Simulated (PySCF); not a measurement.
Molecule: SMILES N#C[CH2][GeH2][Br], C2H4BrGeN.

Mapped SMILES: `[N:1]#[C:2][CH2:3][GeH2:4][Br:5]`. Hydrogens are named by the atom that carries them.

Geometry PBE0-D3(BJ)/def2-SVP throughout; GIAO in PySCF 2.14, gas phase, one conformer, non-relativistic; equivalent atoms averaged; basis pcSseg-2.

(1) How do the shifts δ (against NH3, TMS, GeMe4, HBr at the same level) depend on the functional? (ppm; last column core-seconds on 1 thread of an Arm Neoverse V1, shared host)

(2) Which nucleus moves most, in ppm?

Answers

(1) 
```tsv
functional	kind	N1	C2	C3	Ge4	Br5	H(Ge4)	H(C3)	core-s
HF	Hartree–Fock	304.2	128.1	1.9	-47.7	-257.4	4.96	1.69	38
LDA	LDA	313.8	124.9	9.8	-21.3	-32.5	5.99	2.08	53
PBE	GGA	300.1	119.9	9.5	-30.5	-79.8	5.67	2.03	64
BLYP	GGA	298.6	118.7	10.3	-32.0	-78.4	5.63	2.03	67
BP86	GGA	297.7	119.3	9.8	-29.0	-82.3	5.70	2.05	75
OPBE	GGA	290.4	117.1	8.9	-32.0	-102.9	5.53	2.03	79
KT2	GGA	281.8	111.6	9.4	-34.0	-83.7	5.62	2.12	75
KT3	GGA	278.3	110.9	9.3	-36.9	-104.4	5.39	2.07	61
B97-D	GGA	287.7	116.4	10.2	-30.3	-91.7	5.64	2.05	72
B3LYP	global hybrid	301.6	122.1	8.4	-32.4	-124.7	5.47	1.94	52
PBE0	global hybrid	302.8	123.7	7.3	-32.3	-136.2	5.46	1.93	68
mPW1PW91	global hybrid	302.7	123.6	7.6	-31.6	-139.4	5.46	1.93	82
WP04	global hybrid	291.7	119.3	10.2	-28.3	-156.0	4.97	1.93	48
B97-2	global hybrid	294.7	121.0	7.9	-32.5	-138.4	5.42	1.94	52
BHandHLYP	global hybrid	304.4	125.6	5.8	-36.5	-181.3	5.25	1.84	56
CAM-B3LYP	range-separated hybrid	303.6	125.7	6.8	-33.4	-151.2	5.40	1.84	77
wB97X-D	range-separated hybrid	301.1	125.1	6.8	-35.3	-162.0	5.35	1.82	74
LC-wPBE	range-separated hybrid	302.9	130.0	5.3	-33.9	-189.0	5.27	1.73	82
```

(2) Br5 (bromine bonded to Ge): from -257.4 ppm with HF to -32.5 ppm with LDA. The smallest spread is 0.43 ppm, at H(C3). Proton shifts span only some 12 ppm, so a few tenths of a ppm matter as much there as several ppm in carbon.

Relativistic effects, spin–orbit coupling among them, are left out; they matter for Br, Ge and for the light atoms bonded to it.
